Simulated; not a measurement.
A set of 12 reactions (redistribution), with CCSD(T)/CBS values in kJ/mol:

```json
{"reaction": "`[F][In]([SH])[Br]` + `C[SiH2]BO` → `[OH][In]([F])[SH]` + `C[SiH2]BBr`", "ΔE": "144.0"}
{"reaction": "`[CH3][AlH][SiH2]Cl` + `BC([SiH3])S[SiH3]` → `BC([SiH3])[SiH2]Cl` + `[CH3][AlH][S][SiH3]`", "ΔE": "-211.1"}
{"reaction": "`CC1O[SiH2]1` + `O[SiH](F)[SiH2]Br` → `C[C@H]1O[Si@H]1F` + `O[SiH2][SiH2]Br`", "ΔE": "5.8"}
{"reaction": "`C[CH](C)[AlH][Cl]` + `N[Si]Cl` → `C[CH](C)[AlH][NH2]` + `Cl[Si]Cl`", "ΔE": "61.8"}
{"reaction": "`BB(C)F` + `COC[SiH2]F` → `BB(C)OC` + `FC[SiH2]F`", "ΔE": "17.7"}
{"reaction": "`CB(N)C[SiH3]` + `FC=[Se]` → `CB(N)C=[Se]` + `FC[SiH3]`", "ΔE": "48.5"}
{"reaction": "`[F][In]([F])[SiH3]` + `C[AsH]C[SiH3]` → `[CH3][In]([F])[F]` + `[SiH3]C[AsH][SiH3]`", "ΔE": "-3.2"}
{"reaction": "`C#C[Si](Cl)(C#C)C#C` + `C#[C][GeH2][Cl]` → `C#C[Si](Cl)(Cl)C#C` + `C#[C][GeH2][C]#C`", "ΔE": "-6.4"}
{"reaction": "`[F][GeH2][AlH2]` + `FBCF` → `FC[BH][AlH2]` + `[F][GeH2][F]`", "ΔE": "102.5"}
{"reaction": "`[CH3][W]([CH3])(=[O])=[O]` + `BCC(O)=S` → `[CH3][W](=[O])(=[O])[OH]` + `BCC(C)=S`", "ΔE": "-128.3"}
{"reaction": "`FC[SiH2][SiH3]` + `NC1O[SiH2]O1` → `N[SiH2]CF` + `[SiH3]C1O[SiH2]O1`", "ΔE": "-41.1"}
{"reaction": "`Cl[SiH2]O[SiH2]Cl` + `O/C=C/[SiH2]O` → `O/C=C/[SiH2]Cl` + `O[SiH2]O[SiH2]Cl`", "ΔE": "-11.2"}
```

Gas-phase electronic energies from the program, PBE0-D4/def2-TZVP geometries. CBS: MP2 limit from def2 TZ/QZ plus the TZ coupled-cluster correction, frozen cores. This one scheme is used for every species. Double bonds are as drawn, so ΔE can hold a change between cis and trans. Functionals use def2-TZVPP. B3LYP here is the variant with VWN-RPA as its local correlation; programs differ in this. def2 core potentials past Kr. For As, Br, Ge, In, Se, W outer-core shells are correlated without core-valence functions, which leaves a few kJ/mol of doubt a bond. Scalar relativity is left out up to krypton. One conformer a species, not always the lowest. Close contacts that the SMILES don't draw, and that count in the energies: Al···F 2.14 Å in `FC[BH][AlH2]`.

Question: Give the mean, mean absolute and largest difference (level minus CCSD(T)/CBS, kJ/mol) for: PBE-D4, r2SCAN-D4, B3LYP-D4, ωB97X-V, PBE0, B3LYP, HF/def2-TZVPP, MP2/def2-TZVPP, SCS-MP2/def2-TZVPP, HF/def2-QZVPP, SCS-MP2/def2-QZVPP, HF/CBS(def2), MP2/CBS(def2), CCSD/CBS(def2). (Estimate.)

Answer: Computed: 
```
             level  mean  mean absolute  largest
            PBE-D4   6.6            8.3     23.3
         r2SCAN-D4   3.9            4.8     14.8
          B3LYP-D4   3.7            4.7     10.6
           ωB97X-V   3.0            3.7      7.4
              PBE0   6.7            7.0     20.0
             B3LYP   4.6            5.7     12.9
     HF/def2-TZVPP   3.9            8.9     31.3
    MP2/def2-TZVPP  -0.9            2.9    -12.7
SCS-MP2/def2-TZVPP  -1.0            2.2     -6.3
     HF/def2-QZVPP   3.5            8.7     31.3
SCS-MP2/def2-QZVPP  -1.6            2.5     -9.2
      HF/CBS(def2)   3.5            8.7     31.3
     MP2/CBS(def2)  -1.9            3.4    -12.5
    CCSD/CBS(def2)   0.3            1.8      4.1
```

The largest T1 diagnostic in the set is 0.023, for `[CH3][W]([CH3])(=[O])=[O]` (customary mark 0.02).

CCSD(T)/CBS is a level of theory with its own doubt, and the functionals carry their triple-zeta basis error, so these figures describe this set and don't rank the functionals.

Wall-clock times of runs on species here (3 to 15 atoms): PBE-D4/def2-TZVPP single point (48 runs), 1.1 to 7 s each on 2 to 4 threads, plus one NVIDIA H100 GPU for one of the runs; B3LYP-D4/def2-TZVPP single point (48 runs), 1.7 to 16 s each on 2 to 4 threads, plus one NVIDIA H100 GPU for one of the runs; wB97X-V/def2-TZVPP single point (48 runs), 3 to 22 s each on 2 to 4 threads, plus one NVIDIA H100 GPU for one of the runs; CCSD(T)/def2-QZVPP single point (4 runs), 8.5 s to 6.5 min each on 2 threads, plus one NVIDIA H100 GPU for 2 of the runs; PBE0-D4/def2-TZVP relaxation (48 runs), 8 s to 7.7 min each on 2 to 4 threads, plus one NVIDIA H100 GPU for one of the runs; PBE0-D4/def2-TZVP vibrational analysis (31 runs), 7.5 s to 5.8 min each on 2 to 4 threads, plus one NVIDIA H100 GPU for one of the runs. They ran on various AMD EPYC, Arm Neoverse and Intel Xeon processors (where recorded). Some hosts and some GPUs were shared, so the times are rough. The program was a development build.
